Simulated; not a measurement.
All-electron atom: Fr2+ in [Hg] 6p5 (the NIST ground configuration). Method: Dirac Kohn-Sham, PBEsol, spin-unpolarised, spherical densities, finite nucleus; open shells fill j = l - 1/2 first; Fermi nuclear charge, rms radius 5.6951 fm; computed with a radial shooting solver on a logarithmic mesh with Libxc functionals.

Spin-orbit splittings of the eigenvalues, e(l+1/2) - e(l-1/2), with zeta = 2 splitting/(2l+1) and mean radii in bohr:

shell  occ.  splitting (eV)  zeta (eV)  <r> j=l-1/2  <r> j=l+1/2
2p        6            2907       1938      0.05012      0.05967
3p        6           659.6      439.7       0.1506       0.1679
3d       10           137.5      55.01       0.1453       0.1505
4p        6           167.0      111.3       0.3496       0.3851
4d       10           31.07      12.43       0.3851       0.3961
4f       14           7.621      2.177       0.3944       0.4002
5p        6           35.88      23.92       0.7890       0.8717
5d       10           4.987      1.995        1.015        1.048
6p        5           5.060      3.373        1.982        2.220

Run time: the calculation behind this needed 0.16 s of wall time on one thread of Arm Neoverse V2. The host was shared with other jobs.
